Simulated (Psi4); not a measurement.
The Psi4 input for triplet S2, with the bond stretched well beyond its equilibrium length:
```
memory 2 GB

molecule {
0 3
  S     0.00000000    0.00000000   -1.52003355
  S     0.00000000    0.00000000    0.95002097
}

set basis def2-svp
set reference uks

energy('tpss')
print_variables()
```

**Question.** Give the total energy at the level TPSS/def2-SVP run with Psi4.

**Answer.** -796.0972 Eh

**Question.** Estimate the <S^2> that TPSS/def2-SVP returns for this input.

**Answer.** 2.002

**Question.** How many spherical basis functions does def2-SVP give for this molecule?

**Answer.** 36

These values belong to the state on which the SCF converged, which isn't shown to be the lowest.
